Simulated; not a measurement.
`O[SiH](O)[O][AlH2]` + `O[SiH2]C[SiH](O)Cl` → `O[SiH](O)C[SiH](O)Cl` + `O[SiH2][O][AlH2]`  (redistribution)

Gas-phase electronic energies from the program, PBE0-D4/def2-TZVP geometries. CCSD(T)/CBS adds triple-zeta CCSD(T) − MP2 to the extrapolated MP2 energy (def2 sets, frozen cores). Functionals use def2-TZVPP. B3LYP here is the variant with VWN-RPA as its local correlation; programs differ in this. Each species was taken in one conformer, which may not be the lowest.

`O[SiH](O)[O][AlH2]`:

```xyz
10

O     1.569    0.296   -1.498
Si    0.048    0.489   -0.916
O    -0.908   -0.489   -1.807
O     0.017    0.141    0.663
Al   -0.544   -0.388    2.165
H     2.294    0.529   -0.917
H    -0.450    1.867   -1.090
H    -0.478   -1.214   -2.263
H     0.495   -0.374    3.354
H    -2.044   -0.858    2.307
```

`O[SiH2]C[SiH](O)Cl`:

Z-matrix (Å, degrees):
```
Si
C 1 1.859
O 1 1.666 2 105.2
H 1 1.489 2 111.8 3 118.9
H 1 1.486 2 111.7 3 -119.6
Si 2 1.861 1 113.7 3 40.5
H 2 1.096 1 109.2 3 -79.9
H 2 1.095 1 108.8 3 162.9
H 3 0.958 1 118.0 2 -176.7
O 6 1.629 2 110.8 1 -57.1
Cl 6 2.067 2 106.8 1 64.4
H 6 1.476 2 113.8 1 -178.1
H 10 0.967 6 113.2 2 40.1
```

`O[SiH](O)C[SiH](O)Cl`:

Z-matrix (Å, degrees):
```
Si
O 1 1.662
C 1 1.860 2 103.2
O 1 1.634 2 112.4 3 121.5
H 1 1.480 2 109.6 3 -122.3
H 2 0.959 1 117.4 3 179.6
Si 3 1.857 1 113.0 2 47.4
H 3 1.096 1 109.1 2 -72.1
H 3 1.094 1 109.1 2 170.4
H 4 0.963 1 116.2 2 -73.1
O 7 1.627 3 111.0 1 -58.3
Cl 7 2.085 3 106.4 1 62.2
H 7 1.475 3 115.2 1 178.8
H 11 0.968 7 113.0 3 35.8
```

`O[SiH2][O][AlH2]`:

```xyz
9

O     1.993    0.664    0.636
Si    1.071   -0.608    0.160
O    -0.447   -0.174   -0.198
Al   -1.953    0.434   -0.639
H     1.820    1.046    1.497
H     1.750   -1.131   -1.047
H     1.005   -1.627    1.241
H    -2.503    1.686    0.152
H    -2.736   -0.291   -1.802
```

Is it downhill or uphill in electronic energy at CCSD(T)/CBS, and by how much? (Best estimate.)

The calculation gave: Downhill: ΔE = -3.6 kJ/mol.

What do these levels give: PBE-D4, PBE0-D4, B3LYP-D4, B2PLYP, PBE0, CCSD(T)/def2-TZVPP, HF/def2-QZVPP, MP2/def2-QZVPP, SCS-MP2/def2-QZVPP, HF/CBS(def2), MP2/CBS(def2), CCSD/CBS(def2)? (Best estimate.)

The calculation gave: PBE-D4 -6.7, PBE0-D4 -4.7, B3LYP-D4 -5.6, B2PLYP -3.9, PBE0 -3.4, CCSD(T)/def2-TZVPP -3.8, HF/def2-QZVPP 2.4, MP2/def2-QZVPP -4.6, SCS-MP2/def2-QZVPP -3.6, HF/CBS(def2) 2.5, MP2/CBS(def2) -4.7, CCSD/CBS(def2) -2.3 kJ/mol.

Largest T1 diagnostic among the species: 0.012.

In def2-TZVPP, CCSD(T) changes the Hartree–Fock value by −5.9 kJ/mol (the triples alone add −1.4 kJ/mol) and MP2 changes it by −7.0 kJ/mol.

Wall-clock times of runs on species here (9 to 14 atoms): PBE-D4/def2-TZVPP single point (4 runs), 2.8 to 11 s each on 2 to 4 threads, plus one NVIDIA H100 GPU for 2 of the runs; PBE0-D4/def2-TZVPP single point (4 runs), 2.7 to 9.5 s each on 2 to 4 threads, plus one NVIDIA H100 GPU for 2 of the runs; B3LYP-D4/def2-TZVPP single point (4 runs), 4 to 14 s each on 2 to 4 threads, plus one NVIDIA H100 GPU for 2 of the runs; CCSD(T)/def2-TZVPP single point (4 runs), 11 s to 2 min each on 2 to 4 threads, plus one NVIDIA H100 GPU for 2 of the runs; PBE0-D4/def2-TZVP relaxation (4 runs), 42 to 84 s each on 2 to 4 threads, plus one NVIDIA H100 GPU for 2 of the runs; PBE0-D4/def2-TZVP vibrational analysis, 2.1 min on 2 threads. They ran on AMD EPYC 7R13 or Arm Neoverse V1. The hosts and some GPUs were shared with other jobs. The program was a development build.
